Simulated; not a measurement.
Consider the cleavage of the Ge–B bond: `C[B](C)[GeH3]` + `[OH][GeH3]` → `[GeH3][O][GeH3]` + `CBC`.

Calculated with an electronic-structure code (gas phase, PBE0-D4/def2-TZVP geometries, no zero-point term in ΔE). CCSD(T)/CBS adds triple-zeta CCSD(T) − MP2 to the extrapolated MP2 energy (def2 sets, frozen cores). Functionals use def2-TZVPP. For Ge outer-core shells are correlated without core-valence functions, which leaves a few kJ/mol of doubt a bond. Scalar relativity is left out up to krypton.

(1) Is it downhill or uphill in electronic energy at CCSD(T)/CBS, and by how much? (Estimate.)

(2) What do these levels give: LDA (SPW92), PBE-D4, BLYP, BHLYP, LC-ωPBE, RPA@PBE/def2-TZVPP? (An estimate is asked.)

Largest T1 diagnostic among the species: 0.012.

Answers

(1) The calculation gave: Downhill: ΔE = -0.36 eV.

(2) The calculation gave: LDA (SPW92) -0.17, PBE-D4 -0.22, BLYP -0.39, BHLYP -0.50, LC-ωPBE -0.35, RPA@PBE/def2-TZVPP -0.42 eV.

Leaving LDA and LC-ωPBE aside and taking each functional with its dispersion term where it has one, the values, not all of them listed here, spread over 0.26 eV, from BHLYP-D4 to PBE-D4. LDA lies +0.07 eV from PBE without D4. In def2-TZVPP, CCSD(T) changes the Hartree–Fock value by +0.27 eV (the triples alone add +0.02 eV) and MP2 changes it by +0.24 eV.

Wall-clock times of runs on species here (6 to 13 atoms): LC-wPBE/def2-TZVPP single point (2 runs), 0.4 to 2.4 s each on 4 threads; PBE0-D4/def2-TZVP vibrational analysis (4 runs), 11 s to 2.8 min each on 2 to 4 threads. They ran on Arm Neoverse V1 or Intel Xeon 6975P-C (where recorded). Some hosts were shared, and the program was a development build.
